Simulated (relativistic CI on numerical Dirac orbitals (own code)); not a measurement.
## Md2+: 5d photoemission

Computed with this model: Dirac-Coulomb-Breit CI, separate exchange-only KLI orbitals for each configuration, model QED, valence Slater integrals scaled by 0.8, multiplet model of photoemission in the sudden approximation; configurations [Rn] 5f13 → [Xe] 4f14 5d9 5f13 6s2 6p6; 80 K; Lorentzian 1.12 eV and Gaussian 0.6 eV FWHM. Energies are those of the free ion, without screening or charge transfer. The energies are binding energies and can lie tens of eV above those of solids. S is read from ⟨S²⟩ = S(S + 1).

free ion: ground-state S = 0.50, centroid 171.04 eV. Peaks (eV, height): 161.2 (100), 164.2 (40), 165.6 (52), 168.4 (87), 180.2 (76), 183.6 (64).

Strongest unbroadened transitions for free ion:

```csv
Energy (eV),Relative strength
161.04,100.0
161.95,66.5
164.17,31.6
165.56,31.8
165.81,17.6
165.90,5.1
167.79,6.9
167.97,37.6
168.40,11.7
168.52,62.5
169.61,11.0
178.34,2.7
179.88,64.1
180.68,50.7
180.77,1.9
181.76,36.5
183.64,74.9
184.56,1.7
```
